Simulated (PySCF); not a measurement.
## How the method moves the HOMO and LUMO of bis(difluoroboryl)methane

Bis(difluoroboryl)methane, CH2B2F4.
Structure used (PBE0-D3(BJ)/def2-SVP), in Å, numbered top down from 1:
```
atom  x, y, z in Å
F1    -1.5063   -1.2049   -1.1100
B2    -1.2139   -0.1299   -0.4037
F3    -1.9269    0.9527   -0.6486
C4    -0.0543   -0.1265    0.6386
B5     1.2730    0.2271   -0.1011
F6     1.7447    1.4587   -0.1249
F7     1.9612   -0.6833   -0.7648
H8    -0.2560    0.6246    1.4147
H9     0.0370   -1.1356    1.0667
```

Basis pcSseg-2 throughout (PySCF), one geometry. Geometry: PBE0-D3(BJ)/def2-SVP, one conformer, isolated molecule.

Task: How do the orbital energies, the gap and the dipole change with the method?

Result: 
```json
{"method": "OPBE", "kind": "GGA", "HOMO (eV)": "-8.69", "LUMO (eV)": "-1.51", "gap (eV)": "7.18", "μ (D)": "1.76", "SCF cycles": "14"}
{"method": "PBE", "kind": "GGA", "HOMO (eV)": "-8.76", "LUMO (eV)": "-1.76", "gap (eV)": "6.99", "μ (D)": "1.78", "SCF cycles": "13"}
{"method": "B97-D", "kind": "GGA", "HOMO (eV)": "-8.76", "LUMO (eV)": "-1.56", "gap (eV)": "7.20", "μ (D)": "1.78", "SCF cycles": "14"}
{"method": "LDA", "kind": "LDA", "HOMO (eV)": "-8.96", "LUMO (eV)": "-2.10", "gap (eV)": "6.86", "μ (D)": "1.84", "SCF cycles": "13"}
{"method": "B3LYP", "kind": "global hybrid", "HOMO (eV)": "-10.16", "LUMO (eV)": "-1.05", "gap (eV)": "9.11", "μ (D)": "1.89", "SCF cycles": "12"}
{"method": "mPW1PW91", "kind": "global hybrid", "HOMO (eV)": "-10.43", "LUMO (eV)": "-0.77", "gap (eV)": "9.66", "μ (D)": "1.90", "SCF cycles": "12"}
{"method": "CAM-B3LYP", "kind": "range-separated hybrid", "HOMO (eV)": "-11.90", "LUMO (eV)": "0.30", "gap (eV)": "12.20", "μ (D)": "1.93", "SCF cycles": "12"}
{"method": "wB97X-D", "kind": "range-separated hybrid", "HOMO (eV)": "-12.29", "LUMO (eV)": "1.18", "gap (eV)": "13.47", "μ (D)": "1.88", "SCF cycles": "12"}
```

The HOMO spans 3.60 eV, from OPBE down to wB97X-D, and the gap runs from 6.86 eV (LDA) to 13.47 eV (wB97X-D). Over the methods OPBE (0 %), PBE (0 %), B97-D (0 %), LDA (0 %), B3LYP (20 %), mPW1PW91 (25 %), a straight line through the gap against the share of exact exchange rises by 1.03 eV for each 10 % (correlation coefficient 0.995). The dipole ranges from 1.76 D (OPBE) to 1.93 D (CAM-B3LYP). This basis has no diffuse functions.

Timing: 8 timed runs behind this (inputs of 9 atoms) needed 33 to 46 s of wall time each (median 42 s), on one thread of Arm Neoverse V1. Among them: B3LYP/pcSseg-2 NMR shielding, 33 s; LDA/pcSseg-2 NMR shielding, 33 s; PBE/pcSseg-2 NMR shielding, 42 s; B97-D/pcSseg-2 NMR shielding, 43 s; CAM-B3LYP/pcSseg-2 NMR shielding, 46 s; wB97X-D/pcSseg-2 NMR shielding, 46 s. Each time covers all that its run computed. The hosts were shared, so the times are rough.
